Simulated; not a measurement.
The mean radii <r> (bohr) of the occupied orbitals of an atom or ion are listed with their occupations. All-electron calculation, non-relativistic Kohn-Sham, r2SCAN, spin-polarised, spherical densities, point nucleus; meta-GGA in the generalised Kohn-Sham scheme. Program: a radial shooting solver on a logarithmic mesh with Libxc functionals.

| orbital | occ. | <r> |
|---|---|---|
| 1s | 2 | 0.01439 |
| 2s | 2 | 0.05992 |
| 2p | 6 | 0.05046 |
| 3s | 2 | 0.1476 |
| 3p | 6 | 0.1396 |
| 3d | 10 | 0.1203 |
| 4s | 2 | 0.3073 |
| 4p | 6 | 0.3049 |
| 4d | 10 | 0.2972 |
| 4f | 14 | 0.2770 |
| 5s | 2 | 0.6142 |
| 5p | 6 | 0.6327 |
| 5d | 10 | 0.6801 |
| 6s | 2 | 1.340 |
| 5f | 14 | 0.8390 |
| 6p | 6 | 1.457 |

Name the element and its charge. Open shells, if any, are filled with parallel spins first.

Answer. Z = 105, dubnium, charge +5: Db5+ in [Rn] 5f14. The 1s radius gives Z: for a bare nucleus <r> = 1.5/Z, 0.01429 bohr for Z = 105, and screening makes it slightly larger (0.01439 here). The occupations add up to 100, and the charge is Z minus that.

Cost: the run behind this took 0.31 s on one thread (processor not recorded).
